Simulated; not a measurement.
`BNCO` + H₂ → `BNC` + H₂O at 500 K and 1 bar (hydrogenolysis of a C–O bond).

Calculated with an electronic-structure code (gas phase, PBE0-D4/def2-TZVP geometries, no zero-point term in ΔE). CBS: MP2 limit from def2 TZ/QZ plus the TZ coupled-cluster correction, frozen cores. This one scheme is used for every species. Each species was taken in one conformer, which may not be the lowest.

| species | CCSD(T)/CBS energy (Eh) | H − E (kJ/mol) | S (J/(mol·K)) |
| --- | --- | --- | --- |
| `BNCO` | -196.35612 | 252.1 | 342.0 |
| H₂ | -1.17544 | 41.0 | 145.5 |
| `BNC` | -121.18426 | 231.8 | 309.7 |
| H₂O | -76.37941 | 73.2 | 206.3 |

H − E and S are ideal-gas, rigid-rotor, harmonic terms from PBE0-D4/def2-TZVP, for one conformer and one mirror image of each species. For small species the MP2-based limit differs from directly extrapolated CCSD(T) by up to some mEh (0.8 for H₂); such offsets cancel only in part. 1 Eh = 2625.50 kJ/mol, R = 8.31446 J/(mol·K).

Problem. By hand: ΔE, ΔH, ΔS and ΔG.

Solution. ΔE = (-121.18426) + (-76.37941) − (-196.35612) − (-1.17544) = -0.03211 Eh = -84.3 kJ/mol. Δ(H − E) = 231.8 + 73.2 − 252.1 − 41.0 = 11.9, so ΔH = -72.4 kJ/mol. ΔS = 309.7 + 206.3 − 342.0 − 145.5 = 28.5 J/(mol·K). ΔG = -72.4 − 500 × (28.5)/1000 = -86.7 kJ/mol.

Problem. By hand: the equilibrium constant, and the temperature at which ΔG would vanish if ΔH and ΔS stayed fixed.

Solution. log₁₀ K = −ΔG/(RT ln 10) = 9.1. ΔH and −TΔS have one sign here, so there is no such temperature.

ΔH outweighs TΔS. A doubt of 5 kJ/mol in ΔE shifts log₁₀ K by 0.5 here. Other conformers and mirror images would add mixing entropy, several J/(mol·K) or more a flexible species. These are equilibria of isolated gas molecules and say nothing of rates. Largest T1 diagnostic: 0.012 (customary marks: 0.02 for closed shells, 0.045 for open ones).

Wall-clock times of runs on species here (2 to 10 atoms): PBE0-D4/def2-TZVP relaxation (4 runs), 0.15 to 27 s each; PBE0-D4/def2-TZVP vibrational analysis (4 runs), 0.15 s to 1.9 min each. They ran on 2 to 4 threads of Arm Neoverse V1 or Arm Neoverse V2 (where recorded). Some hosts were shared with other jobs. The program was a development build.
